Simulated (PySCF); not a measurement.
Precursor series Hf NH2-N(CH3)2. Gas-phase values, no solvent. One relaxed conformer stands for each flexible species; it need not be the lowest.

The HOMO from two functionals at the same geometries (PBE-D3(BJ)/def2-SVP), both in PySCF: PBE-D3(BJ)/def2-TZVP and B3LYP-D3(BJ)/def2-TZVP. B3LYP has the VWN-RPA correlation part, as in Gaussian. 

| species | PBE-D3(BJ)/def2-TZVP (eV) |
|---|---|
| 0 of 4 NH2 replaced by N(CH3)2 ([Hf(NH2)4]) | -5.27 |
| 2 of 4 NH2 replaced by N(CH3)2 ([Hf(NH2)2(N(CH3)2)2]) | -4.67 |
| 3 of 4 NH2 replaced by N(CH3)2 ([Hf(NH2)(N(CH3)2)3]) | -4.61 |
| 4 of 4 NH2 replaced by N(CH3)2 | -4.56 |

Q: What does B3LYP-D3(BJ)/def2-TZVP give for each?

A: 
- 0 of 4 NH2 replaced by N(CH3)2 ([Hf(NH2)4]): -6.42
- 2 of 4 NH2 replaced by N(CH3)2 ([Hf(NH2)2(N(CH3)2)2]): -5.72
- 3 of 4 NH2 replaced by N(CH3)2 ([Hf(NH2)(N(CH3)2)3]): -5.65
- 4 of 4 NH2 replaced by N(CH3)2: -5.59
Over these rows, drawn at random from the members with no instability flagged (it was tested for open shells, ions and some series alone), PBE minus B3LYP-D3(BJ): mean +1.07 eV, from +1.03 eV to +1.15 eV.
